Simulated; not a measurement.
All-electron atom: the zinc ion Zn9+ in [Ne] 3s1 3p6 3d3 4f1 (not the ground configuration).

Calculated with a radial shooting solver on a logarithmic mesh with Libxc functionals: scalar-relativistic Kohn-Sham, r2SCAN, spin-polarised, spherical densities, finite nucleus; open shells are filled with parallel spins first; meta-GGA in the generalised Kohn-Sham scheme; Fermi nuclear charge, rms radius 3.9283 fm.

Energy parts (hartree):
total: -1755.68097
kinetic: 1784.61802
electron-nucleus: -4036.85448
Hartree: 559.80824
exchange-correlation: -63.25275

Orbitals (lengths in bohr, moments of r in powers of bohr; r(90%) holds 90 % of the orbital's charge):
| orbital | occ. | eigenvalue (hartree) | r(90%) | <r> |
|---|---|---|---|---|
| 1s up | 1 | -360.7966 | 0.0899 | 0.05032 |
| 1s down | 1 | -360.7659 | 0.0899 | 0.05032 |
| 2s up | 1 | -52.75868 | 0.349 | 0.2255 |
| 2s down | 1 | -52.56859 | 0.348 | 0.2250 |
| 2p up | 3 | -46.96895 | 0.323 | 0.1979 |
| 2p down | 3 | -46.81586 | 0.322 | 0.1974 |
| 3s up | 1 | -13.48539 | 0.915 | 0.6230 |
| 3s down | 0 | -13.06809 | 0.924 | 0.6285 |
| 3p up | 3 | -11.66757 | 0.941 | 0.6278 |
| 3p down | 3 | -11.25111 | 0.951 | 0.6337 |
| 3d up | 3 | -8.80011 | 0.957 | 0.6087 |
| 3d down | 0 | -8.37159 | 0.970 | 0.6146 |
| 4f up | 1 | -3.05445 | 2.41 | 1.628 |

The highest occupied level is 4f up at -83.116 eV. The configuration is held as typed, so some empty levels lie below it. Summed over all electrons, <r^2> = 7.928 bohr^2, which gives a Langevin (diamagnetic) susceptibility term of -6.28 x 10^-6 cm^3/mol. The spin density at the nucleus is 199.3 e/bohr^3 (1s 2.5, 2s -4.2, 3s 201.0).

Timing: the calculation behind this took 0.17 s of wall time on one thread of Arm Neoverse N1. The host was shared with other jobs.
